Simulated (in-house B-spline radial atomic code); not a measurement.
Whole-atom quantities along the 35-electron series, configuration 1s2 2s2 2p6 3s2 3p6 3d10 4s2 4p1/2(2) 4p3/2(3). Breit and QED terms are first order and not part of the total energy; the density at the nucleus is averaged over the nuclear charge. Computed with a B-spline radial code for spherical atoms: Dirac-Hartree-Fock, jj configuration that fills j = l - 1/2 first, finite nuclei.

For ions that NIST doesn't list, the configuration is carried over from the isoelectronic series.

```tsv
ion	Z	E/Z² (Eh)	Σ<r²> (bohr²)	n(0)/Z³ (bohr⁻³)	Lamb diamagnetic shielding (ppm)	repulsion over attraction	Breit energy (eV)	vacuum polarisation (eV)
Es64+	99	-3.1062	0.92971	9.954	13427.6	0.061775	1241.21	-339.12
Fm65+	100	-3.1207	0.90366	10.467	13675.8	0.060921	1287.48	-361.3
Md66+	101	-3.1354	0.87853	11.048	13930.3	0.060072	1335.26	-385.13
No67+	102	-3.1503	0.85429	11.67	14191.3	0.059231	1384.57	-410.62
Lr68+	103	-3.1654	0.8309	12.271	14458.1	0.0584	1435.4	-437.6
Rf69+	104	-3.1808	0.80831	12.977	14732.8	0.057572	1487.94	-466.76
Db70+	105	-3.1965	0.78648	13.733	15015	0.05675	1542.19	-498
Sg71+	106	-3.2124	0.76538	14.543	15305.1	0.055933	1598.23	-531.47
Bh72+	107	-3.2286	0.74498	15.411	15603.5	0.055121	1656.12	-567.37
Hs73+	108	-3.2452	0.72525	16.374	15911.4	0.054312	1716	-606.06
Mt74+	109	-3.2619	0.70616	17.261	16226.5	0.053515	1777.72	-646.77
Ds75+	110	-3.2791	0.68767	18.259	16552	0.052719	1841.61	-690.72
Rg76+	111	-3.2967	0.66976	19.419	16889.4	0.051923	1907.8	-738.48
Cn77+	112	-3.3146	0.65241	20.607	17237.1	0.051132	1976.24	-789.48
Fl79+	114	-3.3516	0.61929	23.276	17969.1	0.049559	2120.53	-903.51
Mc80+	115	-3.3709	0.60347	24.826	18355.8	0.048773	2196.71	-967.64
Lv81+	116	-3.3905	0.58812	26.417	18755.6	0.047992	2275.61	-1036.21
Ts82+	117	-3.4107	0.57322	28.188	19171.7	0.04721	2357.55	-1110.61
Og83+	118	-3.4315	0.55875	30.101	19604.2	0.046429	2442.64	-1190.96
```

Problem. With what power of Z does the column «vacuum polarisation (eV)» change over this range?

Solution. A fit of the logarithm of its size against log Z from Z = 99 to 118 has slope 7.15.

Time and hardware: 19 timed runs behind this took 0.32 to 0.88 s of wall time each (median 0.48 s), on one thread (processor not recorded).
